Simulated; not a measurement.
Ionisation ladder of bromine, from Br4+ to Br16+. Each ion is in the ground configuration listed by NIST, and IE = E(next ion) - E(this ion). Method: Dirac Kohn-Sham, BLYP, spin-unpolarised, spherical densities, point nucleus; open shells are shared between the two j in proportion to 2j + 1; computed with a radial shooting solver on a logarithmic mesh with Libxc functionals.

species      configuration  E (hartree)  IE, Delta-SCF (eV)  IE, NIST (eV)       kind  error (eV)
Br4+     [Ar] 3d10 4s2 4p1  -2602.80548              58.850          59.60       exp.      -0.745
Br5+         [Ar] 3d10 4s2  -2600.64277              88.727          87.39       exp.      +1.337
Br6+         [Ar] 3d10 4s1  -2597.38211              104.17          103.0  semi-emp.        +1.1
Br7+             [Ar] 3d10  -2593.55394              192.90          192.6       exp.        +0.3
Br8+              [Ar] 3d9  -2586.46485              228.48            224     theory        +4.5
Br9+              [Ar] 3d8  -2578.06833              265.95            261     theory        +5.0
Br10+             [Ar] 3d7  -2568.29475              305.25            301     theory        +4.2
Br11+             [Ar] 3d6  -2557.07707              346.31            338     theory        +8.3
Br12+             [Ar] 3d5  -2544.35038              389.09            393     theory        -3.9
Br13+             [Ar] 3d4  -2530.05165              433.54            436     theory        -2.5
Br14+             [Ar] 3d3  -2514.11952              479.61            481     theory        -1.4
Br15+             [Ar] 3d2  -2496.49418              527.27            530     theory        -2.7
Br16+             [Ar] 3d1  -2477.11735              576.47            577     theory        -0.5

Reference values: NIST Atomic Spectra Database (exp. = measured, semi-emp. = semi-empirical, theory = theoretical value adopted there). Errors are taken from the NIST values before rounding. The ionisation energy per charge of the ion left behind rises most, in proportion, at Br7+ ([Ar] 3d10), from 14.881 to 24.113 eV. Against the entries that are not theoretical the mean signed error is +0.4 % and the largest +1.5 %. Spin polarisation and multiplet splitting are left out, so open shells lie too high by an amount that depends on their filling. Sharing an open shell by 2j + 1 raises it above the true ground level by a part of the spin-orbit splitting, which enters the differences from NIST.

Beside tabulated values, note that spin-unpolarised runs miss the spin-polarisation part of the exchange energy of open shells.

Cost: 14 timed runs behind this took 0.09 to 4.6 s of wall time each (median 0.11 s), on one thread (processor not recorded).
